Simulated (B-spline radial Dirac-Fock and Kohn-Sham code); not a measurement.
Method: Dirac-Fock (average of configuration) total-energy differences with a finite nucleus, the Breit interaction including its frequency dependence, and self-energy and vacuum-polarisation corrections. Computed with a B-spline atomic structure program. Free neutral atoms.

Q: Order these X-ray lines by photon energy, lowest first.
A. Sn Lγ1
B. Es Mγ
C. Bk Mζ1
D. Pt Mβ
E. Bi Mβ
F. Am Mζ1

A: D (2130.2 eV), E (2528.0 eV), F (2723.1 eV), C (2875.0 eV), A (4133.2 eV), B (4299.3 eV).
